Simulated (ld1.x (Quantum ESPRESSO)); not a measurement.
**Bi: RRKJ pseudisation with PBE, scalar-relativistic reference atom.**

ld1.x (Quantum ESPRESSO) 7.5 input, shortened:

```
&input
   title='Bi', zed=83., rel=1, dft='PBE', iswitch=3,
   config='[Xe] 4f14 5d10 6s2 6p2 6d-2'
 /
 &inputp
   pseudotype=2, tm=.false., rho0=0.001, lloc=0,
   nlcc=.true., new_core_ps=.true.
 /
3
6P  2  1   2.00   0.00  2.45  2.45  0.0
6D  3  2  -2.00   0.25  1.85  1.85  0.0
6S  1  0   2.00   0.00  1.65  1.65  0.0
 &test
   configts(1)='6s2 6p2'
 /
```

Problem. Does the generator finish with these settings?

Solution. No. ld1.x (Quantum ESPRESSO) 7.5 stopped with "compute_phi: phi has nodes before r_c": the RRKJ expansion in Bessel functions gave a pseudo-wave with a node inside its radius. Before that it printed "This function has    1 nodes for 0 < r <    2.475".

The calculation behind this lasted 0.15 s of wall time on one thread (processor not recorded).
